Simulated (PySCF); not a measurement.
C4H10Si2, SMILES C#CCC([SiH3])[SiH3]. Heavy atoms are numbered as in [CH:1]#[C:2][CH2:3][CH:4]([SiH3:5])[SiH3:6]. Hydrogens are named by the atom that carries them.

Geometry optimised at TPSSh-D3(BJ)/def2-SVP. This is a generated structure with no PubChem entry under its InChIKey; it may be hypothetical. The values are those of a single conformer.

Method: PBE/def2-TZVP (PySCF).

ESP charges are fitted to the potential on shells at 1.4 to 2.0 van der Waals radii. Atomic charges (e), one atom of each kind:

```tsv
atom	ESP fit	IAO	Mulliken	meta-Löwdin
C1 (CH)	-0.54	-0.25	-0.13	[?]
C2	0.16	-0.03	-0.01	[?]
C3 (CH2)	-0.35	-0.27	-0.31	-0.20
C4 (CH)	0.04	-0.63	-0.17	-0.50
Si5 (SiH3)	0.05	0.55	0.11	0.42
H on C1	0.33	0.20	0.16	[?]
H on C3	0.15	0.17	0.14	0.14
H on C4	0.11	0.16	0.11	[?]
H on Si5	-0.02	-0.11	-0.02	-0.08
```

Task: Fill in the missing entries. (The exact figures need the calculation; the answer reports its results.)

Result: 
- C1 (CH), meta-Löwdin: -0.23
- C2, meta-Löwdin: -0.04
- H on C1, meta-Löwdin: 0.17
- H on C4, meta-Löwdin: 0.14

Computed Mayer and Wiberg (Löwdin basis) orders of the bonds:
```
bond    Mayer  Wiberg
------  -----  ------
C1–C2    2.66    2.94
C2–C3    1.17    1.30
C3–C4    0.97    1.17
C4–Si5   0.98    1.11
C4–Si6   0.99    1.13
```
